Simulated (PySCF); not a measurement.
Isomers of CH4B2O. Isolated molecules, 0 K electronic values unless said otherwise. One relaxed conformer stands for each flexible species; it need not be the lowest. Strings in code marks are SMILES. All members: neutral, multiplicity 1. Level: B3LYP-D3(BJ)/def2-TZVP (PySCF). B3LYP has the VWN-RPA correlation part, as in Gaussian. Delta-SCF ions had no search for a lower state.  The removal energy is E(N − 1 electrons) − E(N electrons) at the parent's geometry; ε(HOMO) is measured against the vacuum level.

```csv
species,−ε(HOMO) (eV),vertical ionisation energy (Delta-SCF) (eV)
`B=BOC` (B–B–O–C torsion 1°),4.80,7.21
"`B=BCO` (B–B–C–O torsion 143°, B–C–O–H torsion -6°)",5.61,7.96
"`BOB=C` (H–B–O–B torsion 10°, B–O–B–C torsion 157°)",6.00,8.46
"`[H]/B=C/OB` (B–C–O–B torsion 0°, C–O–B–H torsion -180°)",6.28,8.81
"`C=BBO` (C–B–B–O torsion 180°, B–B–O–H torsion 0°)",6.67,9.18
`B1BOC1`,7.39,10.03
`BB1CO1` (H–B–B–O torsion 92°),7.75,withheld
`CBB=O` (C–B–B–O torsion 13°),9.43,11.90
```

### Question
Fit vertical ionisation energy (Delta-SCF) = a + b·x to the 7 complete rows by least squares, with x = −ε(HOMO) in eV. Give a, b and the rms residual, and predict the withheld value.

### Answer
Means of the 7 rows: x̄ = 6.5971, ȳ = 9.0786 eV. Σ(x − x̄)² = 13.32 and Σ(x − x̄)(y − ȳ) = 13.671, so b = 1.026 and a = ȳ − b·x̄ = 2.310 eV. The rms residual is 0.077 eV. At x = 7.75 the line gives 10.26 eV. The run for `BB1CO1` (H–B–B–O torsion 92°) gave 10.33 eV, so the line is off by 0.07 eV, within twice the rms residual.

Codes: PySCF.
